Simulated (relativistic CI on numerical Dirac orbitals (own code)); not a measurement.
**Inner-shell lines of Lr LXVIII**

Computed by Dirac-Coulomb-Breit CI, separate exchange-only KLI orbitals for each configuration, model QED (radiative potential, 1s self-energy scaled to tabulated hydrogen-like ionisation energies), unscaled Slater integrals (own radial code, finite nucleus).

CI space (outside the closed core [Ar] 4s2 4p6): 3d10, 3d9.4f, 3d9.5p, 3d9.5f. Levels of other configurations are missing.

The table holds the strongest lines. The upper levels have an inner-shell vacancy. Auger decay, open to those above the ionisation limit, is not computed, and radiative decays to configurations outside the model are missing too. Absolute energies can be off by a few tenths of a per cent, so close lines can change order. LS names give the leading component, which can be well under half, for lower levels too. Brackets number the levels in order of energy.

```tsv
E (eV)	Upper	Lower	A (s⁻¹)	gA (s⁻¹)
4649.2	3d9.4f 3P°_1 [3]	3d10 1S_0 [1]	3.42e+12	1.03e+13
4727.7	3d9.4f 1P°_1 [13]	3d10 1S_0 [1]	1.22e+15	3.67e+15
5000.6	3d9.4f 1P°_1 [18]	3d10 1S_0 [1]	1.49e+15	4.47e+15
5959.2	3d9.5p 1P°_1 [26]	3d10 1S_0 [1]	1.56e+13	4.69e+13
6015.0	3d9.5p 3D°_1 [29]	3d10 1S_0 [1]	1.78e+13	5.33e+13
6272.2	3d9.5p 3P°_1 [31]	3d10 1S_0 [1]	4.14e+12	1.24e+13
6279.9	3d9.5f 3P°_1 [35]	3d10 1S_0 [1]	1.85e+12	5.55e+12
6315.1	3d9.5f 1P°_1 [45]	3d10 1S_0 [1]	6.12e+14	1.84e+15
6607.7	3d9.5f 1P°_1 [49]	3d10 1S_0 [1]	5.39e+14	1.62e+15
```

Run time: the calculation behind this needed 0.2 s on one thread (processor not recorded).
